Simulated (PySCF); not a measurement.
## Two-dimensional NMR puzzle

Compound of formula C5H12OSi2. Correlations simulated from computed shifts and the bond graph:

HSQC (one-bond C–H):
| δH | δC |
| --- | --- |
| 3.31 | 48.6 |
| 3.16 | 49.7 |
| 3.07 | 49.7 |
| 1.79 | 11.1 |
| 0.17 | -7.7 |

COSY cross peaks (H two or three bonds apart, from the bond graph; peaks can be absent where the dihedral angle is near 90°):
| δH | δH |
| --- | --- |
| 4.43 | 4.28 |
| 4.43 | 1.79 |
| 4.43 | 0.17 |
| 4.28 | 1.79 |
| 4.28 | 0.17 |
| 3.92 | 3.31 |
| 3.31 | 1.79 |
| 3.16 | 3.07 |
| 3.16 | 1.79 |
| 3.07 | 1.79 |

HMBC (two and three bonds, from the bond graph):
| δH | δC |
| --- | --- |
| 4.43 | 49.7, 48.6, 11.1, -7.7 |
| 4.28 | 49.7, 48.6, 11.1, -7.7 |
| 3.92 | 213.1, 48.6, 11.1 |
| 3.31 | 213.1, 49.7, 11.1 |
| 3.16 | 213.1, 48.6, 11.1 |
| 3.07 | 213.1, 48.6, 11.1 |
| 1.79 | 213.1, 49.7, 48.6, -7.7 |
| 0.17 | 11.1 |

Carbons without hydrogens: δ 213.1.

PySCF calculation with GFN2-xTB geometry and PBE0/pcSseg-1 with gauge-including orbitals; no relativistic terms, no solvent, a single conformation, averaged over atoms made equivalent by symmetry, fast rotation or ring inversion.

Shifts are taken against calculated references (same method and geometry level): $^{1}$H (31.72 ppm), $^{13}$C (186.93 ppm) against TMS.

Exchangeable hydrogens are left out of these lists.

Task: Work out the connectivity.

Result: `InChI=1S/C5H12OSi2/c1-8-4-2-3(6)5(4)7/h4-5H,2,8H2,1,7H3/t4-,5+/m1/s1`.

Atoms are numbered as in `[CH3:1][SiH2:2][C@@H:3]1[CH2:4][C:5](=[O:6])[C@@H:7]1[SiH3:8]`. Each H is labelled by its parent atom. Ha(C4) is cis to Si2 on the ring; Ha(Si2) is pro-R; Hb(Si2) is pro-S; Hb(C4) is trans to Si2 on the ring.

δC 213.1 is C5, a ketone carbonyl carbon. δC 49.7 is C4, an sp3 CH2 α to a carbonyl (δH 3.07, 3.16). δC 48.6 is C7, an sp3 CH bonded to Si, α to a carbonyl (δH 3.31). δC 11.1 is C3, an sp3 CH bonded to Si (δH 1.79). δC -7.7 is C1, a methyl carbon bonded to Si (δH 0.17). HMBC from δH 3.92 reaches the proton-free carbon C5. HMBC from δH 3.31 reaches the proton-free carbon C5. HMBC from δH 3.16 reaches the proton-free carbon C5. HMBC from δH 3.07 reaches the proton-free carbon C5. COSY links 4.43–4.28, 4.43–1.79, 4.43–0.17, 4.28–1.79, 4.28–0.17, 3.92–3.31.

The data come from this structure; uniqueness wasn't tested.

Shifts are as computed. Against solution values, carbons near 30 ppm lie about +3 ppm off and those near 130 ppm about +5 ppm. Of 1211 compounds with measured shifts, 218 miss one by over three times the rms of a fit or turn the order of signals round; such compounds aren't used in these exercises.

A run of the PBE0/pcSseg-1 NMR shielding calculation behind this (20 atoms in its input) took 66 s of wall time on one thread of Arm Neoverse N1, with a peak memory of 0.96 GiB. The host was shared, so the time is rough.
